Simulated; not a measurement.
Effect of the nuclear size on the curium ion Cm92+, [He] 2s2. Method: Dirac Kohn-Sham, LDA (Slater exchange, Perdew-Wang correlation), spin-unpolarised, spherical densities, finite nucleus; Fermi nuclear charge, rms radius 5.8153 fm; computed with a radial shooting solver on a logarithmic mesh with Libxc functionals. The rms radius is varied about that value; shifts are against it.

| rms radius (fm) | total energy shift (eV) | density at nucleus (e/bohr^3) | 1s1/2 shift (meV) | 2s1/2 shift (meV) | 2p1/2 (empty) shift (meV) | 3s1/2 (empty) shift (meV) |
|---|---|---|---|---|---|---|
| 5.0709 | -121 | 8.885e+06 | -49600 | -9450 | -945 | -2780 |
| 5.3501 | -76.5 | 8.592e+06 | -31300 | -5960 | -597 | -1760 |
| 5.8153 | 0 | 8.155e+06 | 0.000 | 0.000 | 0.000 | 0.000 |
| 6.391 | 98.0 | 7.686e+06 | 40100 | 7630 | 767 | 2250 |
| 7.1993 | 241 | 7.131e+06 | 98700 | 18800 | 1890 | 5530 |

Slopes of the eigenvalues against <r^2> in GHz/fm^2, as finite differences over the two radii next to the reference (eigenvalue slopes, not the field-shift constants of lines): 1s1/2 1410000, 2s1/2 269000, 2p1/2 (empty) 27000, 3s1/2 (empty) 79200.

Run times: 5 timed runs behind this needed 0.03 s of wall time each, on one thread (processor not recorded).
